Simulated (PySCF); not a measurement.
Precursor series Ti OCH3-SH. Isolated molecules, 0 K electronic values unless said otherwise. One relaxed conformer stands for each flexible species; it need not be the lowest.

Quantity: redistribution energy (mixed species minus the weighted end members), in kcal/mol.

Case: 2 of 4 OCH3 replaced by SH: [Ti(OCH3)2(SH)2]. The other species in the difference include [Ti(OCH3)4] (neutral, multiplicity 1). Geometry of [Ti(OCH3)2(SH)2] (neutral, multiplicity 1, Å):

```xyz
15

Ti     0.5120    -0.2220     0.2346
O     -0.9170     0.7352    -0.1832
C     -2.2338     1.1299     0.0958
H     -2.8593     1.0524    -0.8213
H     -2.2605     2.1860     0.4451
H     -2.6719     0.4793     0.8865
O      1.7670     0.6339     1.1269
C      2.4013     1.6993     1.7788
H      3.3042     2.0121     1.2093
H      2.7222     1.3830     2.7958
H      1.7217     2.5750     1.8775
S      1.3792    -1.1612    -1.7051
H      0.1713    -1.0164    -2.3256
S     -0.2777    -1.8355     1.7020
H     -0.9997    -2.4160     0.6972
```

### Question
Estimate the redistribution energy (mixed species minus the weighted end members) that B3LYP/6-311+G** (LANL2DZ on Ti) // BP86-D3(BJ)/def2-SVP (PySCF) returns for this input.

### Answer
-6.50 kcal/mol.
